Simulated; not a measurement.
Values are calculated unless marked as measured or tabulated.
All-electron atom: the barium ion Ba10+ in [Ar] 3d10 4s1 4p6 4d10 5s1 (not the ground configuration). Code: a radial shooting solver on a logarithmic mesh with Libxc functionals. Model: scalar-relativistic Kohn-Sham, PBE, spin-polarised, spherical densities, finite nucleus; open shells are filled with parallel spins first (spin-orbit coupling, left out, can overturn this in heavy ions); Fermi nuclear charge, rms radius 4.8378 fm.

Normalised radial functions P(r) = r R(r), r in bohr:

r,4s down,5s up
0.003444,0.2026,0.1017
0.005179,0.2628,0.1319
0.007726,0.3184,0.1598
0.01153,0.3466,0.1739
0.01733,0.3033,0.1520
0.02586,0.1383,0.0688
0.03889,-0.1704,-0.0864
0.05801,-0.4897,-0.2460
0.08724,-0.5035,-0.2488
0.1301,0.0608,0.0406
0.1942,0.7732,0.3881
0.292,0.4951,0.1925
0.4356,-0.8276,-0.4737
0.655,-1.4432,-0.4010
0.9771,-0.7539,0.6279
1.469,-0.1316,1.0025
2.192,-0.0061,0.3990
3.27,0.0000,0.0389

4s down (empty): eigenvalue -395.27 eV, 3 radial nodes at r = 0.0317, 0.126, 0.344 bohr, <r> = 0.666 bohr, 90 % of the charge inside 0.954 bohr. 5s up: eigenvalue -160.08 eV, 4 radial nodes at r = 0.0316, 0.125, 0.329, 0.777 bohr, <r> = 1.39 bohr, 90 % of the charge inside 1.95 bohr.

Cost: the calculation behind this needed 0.28 s of wall time on one thread (processor not recorded).
